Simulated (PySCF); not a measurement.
# Continuum solvent and chemical shifts

Molfile (atoms numbered from 1):
```
C6H13BO
     RDKit          3D

 21 21  0  0  0  0  0  0  0  0999 V2000
    4.0034    1.4021    0.7862 C   0  0  0  0  0  0  0  0  0  0  0  0
    2.6403    1.1501    0.6695 O   0  0  0  0  0  0  0  0  0  0  0  0
    2.3152    0.2397   -0.3491 C   0  0  0  0  0  0  0  0  0  0  0  0
    0.8118    0.0865   -0.3603 C   0  0  1  0  0  0  0  0  0  0  0  0
    0.1727   -0.2834    1.0357 B   0  0  0  0  0  0  0  0  0  0  0  0
   -1.1171    0.5835    1.2135 C   0  0  0  0  0  0  0  0  0  0  0  0
   -1.3697    1.1821   -0.1789 C   0  0  0  0  0  0  0  0  0  0  0  0
    0.0196    1.3300   -0.8039 C   0  0  0  0  0  0  0  0  0  0  0  0
    4.4275    1.8247   -0.1466 H   0  0  0  0  0  0  0  0  0  0  0  0
    4.5757    0.4862    1.0332 H   0  0  0  0  0  0  0  0  0  0  0  0
    4.1476    2.1318    1.5956 H   0  0  0  0  0  0  0  0  0  0  0  0
    2.7001    0.6095   -1.3241 H   0  0  0  0  0  0  0  0  0  0  0  0
    2.8016   -0.7394   -0.1593 H   0  0  0  0  0  0  0  0  0  0  0  0
    0.5513   -0.7714   -1.0171 H   0  0  0  0  0  0  0  0  0  0  0  0
    0.6139   -1.0991    1.8135 H   0  0  0  0  0  0  0  0  0  0  0  0
   -1.9876    0.1199    1.7024 H   0  0  0  0  0  0  0  0  0  0  0  0
   -0.7749    1.3806    1.9105 H   0  0  0  0  0  0  0  0  0  0  0  0
   -1.9305    2.1304   -0.1622 H   0  0  0  0  0  0  0  0  0  0  0  0
   -1.9712    0.4737   -0.7759 H   0  0  0  0  0  0  0  0  0  0  0  0
   -0.0123    1.4621   -1.8979 H   0  0  0  0  0  0  0  0  0  0  0  0
    0.5199    2.2195   -0.3849 H   0  0  0  0  0  0  0  0  0  0  0  0
  1  2  1  0
  2  3  1  0
  3  4  1  0
  4  5  1  0
  5  6  1  0
  6  7  1  0
  7  8  1  0
  8  4  1  0
  1  9  1  0
  1 10  1  0
  1 11  1  0
  3 12  1  0
  3 13  1  0
  4 14  1  6
  5 15  1  0
  6 16  1  0
  6 17  1  0
  7 18  1  0
  7 19  1  0
  8 20  1  0
  8 21  1  0
M  END
```

GIAO PBE0/pcSseg-1 in PySCF on one PBE0-D3(BJ)/def2-SVP conformer, non-relativistic, equivalent nuclei averaged. Solvents enter as an IEF-PCM continuum (cyclohexane with ε = 2.0, chloroform with ε = 4.7) around the gas-phase geometry. Shifts are referred to TMS, BF3·OEt2 computed in the same medium.

Gas phase, δ in ppm: C3 75.4, C1 59.2, C4 48.0, C6 34.9, C8 31.6, C7 29.3, B5 93.7, H15 7.86, H13 3.84, H12 3.29, H9/H10/H11 3.23, H18 2.01, H16 1.91, H20 1.81. Dipole moment 1.13 D.

(1) How does each δ change in the continuum?

(2) Which of the listed nuclei move most (in ppm), and what does the model miss? (N and O are left out, as their reference compounds move with the solvent too.)

Answers

(1) 
| atoms | environment | Δδ, cyclohexane | Δδ, chloroform |
| --- | --- | --- | --- |
| C3 | sp3 CH2 bonded to O | +0.3 | +0.6 |
| C1 | methyl carbon bonded to O | +0.3 | +0.5 |
| C4 | sp3 CH bonded to B | +0.5 | +0.9 |
| C6 | sp3 CH2 bonded to B | +0.3 | +0.6 |
| C8 | sp3 CH2 in a ring | +0.3 | +0.6 |
| C7 | sp3 CH2 in a ring | +0.2 | +0.4 |
| B5 | boron bonded to 2 C, H, in a 5-membered ring | +0.3 | +0.6 |
| H15 | hydrogen on a boron bonded to 2 C, in a 5-membered ring | -0.03 | -0.05 |
| H13 | hydrogen on an sp3 CH2 bonded to O | +0.03 | +0.06 |
| H12 | hydrogen on an sp3 CH2 bonded to O | +0.03 | +0.06 |
| H9/H10/H11 | hydrogen on a methyl carbon bonded to O | +0.04 | +0.07 |
| H18 | hydrogen on an sp3 CH2 in a ring | -0.01 | -0.02 |
| H16 | hydrogen on an sp3 CH2 bonded to B | 0.00 | +0.01 |
| H20 | hydrogen on an sp3 CH2 in a ring | +0.01 | +0.03 |

Changes are relative to the gas phase. The dipole moment becomes 1.26 D in cyclohexane, 1.38 D in chloroform.

(2) C4 (sp3 CH bonded to B, +0.9 ppm) in chloroform. A continuum only polarises the solute; specific hydrogen bonds, the anisotropy of aromatic solvents and changes of geometry or conformer are outside it.

Run times: 3 timed runs behind this (PBE0/pcSseg-1 NMR shielding; inputs of 21 atoms) took 68 to 73 s of wall time each, on one thread of Arm Neoverse N1. The hosts were shared with other jobs, which can slow a run.
